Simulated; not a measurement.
Correlation energies from several functionals, in hartree. Species: Li [He] 2s1; Rh4+ [Kr] 4d5; Rf2+ [Rn] 5f14 7s2; Rn3+ [Hg] 6p3; Li [He] 2s1. Method: non-relativistic Kohn-Sham, r2SCAN, spin-polarised, spherical densities, point nucleus; meta-GGA in the generalised Kohn-Sham scheme; computed with a radial shooting solver on a logarithmic mesh with Libxc functionals. Every spin shell is full or empty, so the densities are truly spherical. Functionals are evaluated on that one density, not self-consistently.

| functional | Li | Rh4+ | Rf2+ | Rn3+ | Li |
|---|---|---|---|---|---|
| PW92 | -0.15084 | -3.9663 | -11.119 | -8.8248 | -0.15084 |
| PBE | -0.051271 | -2.1610 | -6.6952 | -5.1975 | -0.051271 |
| LYP | -0.053612 | -2.0685 | -5.7068 | -4.5510 | -0.053612 |
| P86 | -0.052489 | -2.4480 | -7.4956 | -5.8404 | -0.052489 |
| AM05 | -0.13178 | -3.6900 | -10.537 | -8.3301 | -0.13178 |
| revTPSS | -0.052365 | -2.1876 | -6.7401 | -5.2341 | -0.052365 |
| SCAN | -0.045841 | -2.1406 | -6.7647 | -5.2198 | -0.045841 |
| Tao-Mo | -0.034685 | -2.0807 | -6.5774 | -5.0842 | -0.034685 |

Timing: 5 timed runs behind this took 0.19 to 0.5 s of wall time each (median 0.27 s), on one thread (processor not recorded).
